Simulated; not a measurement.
An input meant for the cluster Zr₂O₅H₂ (charge 0, singlet).

```yaml
crystal:
  periodic: [false, false, false]
  atoms:
    - {symbol: Zr, position_ang: [0.139386, -0.853671, -0.048257]}
    - {symbol: Zr, position_ang: [0.135265, 1.287308, -0.141607]}
    - {symbol: O, position_ang: [-0.327592, 0.318001, -0.868389]}
    - {symbol: O, position_ang: [0.593329, 0.338739, 0.606659]}
    - {symbol: O, position_ang: [1.051252, -1.699285, -0.580770]}
    - {symbol: O, position_ang: [-0.742579, -1.408641, 0.615111]}
    - {symbol: O, position_ang: [-0.656193, 1.802063, 0.448511]}
    - {symbol: H, position_ang: [-1.304340, 2.217136, 0.716103]}
    - {symbol: H, position_ang: [1.176548, -2.358451, -0.632807]}
basis:
  gaussian: {orbitals: def2-SVP}
hamiltonian: {xc: {name: HSE06}, dispersion: d4}
accuracy: high
scf: {omitted_lower_state_checks: [starts]}
output: {forces: true}
```

```sh
$ dft run in.yaml --threads 4 --pin off --events-out ev --progress --plain --max-ram 4787MiB
```

Shortened log:

```
Functional definition: HSE06
3154 factors; integrals over basis functions are off by at most 3.3e-9 eV
141 factors; integrals over basis functions are off by at most 1.2e-9 eV
mean field evaluation 1: about -12647.0873 eV, gradient 1.6e2 eV
mean field evaluation 2: about -12052.7874 eV, gradient 5.0e2 eV
mean field evaluation 4: about -12662.1470 eV, gradient 1.1e2 eV
mean field evaluation 8: about -12691.5953 eV, gradient 2.7e0 eV
mean field evaluation 16: about -12692.2160 eV, gradient 4.5e-2 eV
mean field evaluation 32: about -12692.2160 eV, gradient 1.2e-7 eV
mean field -12692.21595933 eV, -466.4303334124 hartree, gradient 1.3e-8 eV, S^2 0.000000; 0 other end points of the search recorded, 0 dependent functions left out
reference -12692.21596315 eV, -466.4303335528 hartree; 33, 33 occupied and 109, 109 virtual orbitals, 3154 factors
Total energy: -12692.83343881 eV, -466.4530253647 hartree
Atom 0 at     0.139386    -0.853671    -0.048257 Å, force    17.085094     0.677691   -24.522377 eV/Å
Atom 1 at     0.135265     1.287308    -0.141607 Å, force   132.753536    47.352969   -97.452500 eV/Å
Atom 2 at    -0.327592     0.318001    -0.868389 Å, force   -43.123762   -23.088040   -53.605046 eV/Å
Atom 3 at     0.593329     0.338739     0.606659 Å, force    33.813758   -10.400758    65.500575 eV/Å
Atom 4 at     1.051252    -1.699285    -0.580770 Å, force    36.026692     2.715220   -22.541553 eV/Å
Atom 5 at    -0.742579    -1.408641     0.615111 Å, force   -63.098221   -40.280425    47.257095 eV/Å
Atom 6 at    -0.656193     1.802063     0.448511 Å, force  -108.946152    60.744316    82.806745 eV/Å
Atom 7 at    -1.304340     2.217136     0.716103 Å, force   -13.478464     8.893897     6.164666 eV/Å
Atom 8 at     1.176548    -2.358451    -0.632807 Å, force     8.967519   -46.614871    -3.607606 eV/Å
Dipole moment:    -0.150906     0.099314     0.108974 e Å
Checks for a lower state left out: starts
```

In this input the geometry is squeezed to about two thirds of its size. The run converged. The result belongs to that input, not to the species as meant.

In the def2 sets Zr takes a core potential; there is no spin–orbit coupling. HSE06 is defined as in plane-wave codes, on full-range PBE exchange.

The run behind this (9 atoms in its input) took 13 s of wall time on 4 threads of Arm Neoverse V2. The host was shared, and the program was a development build.
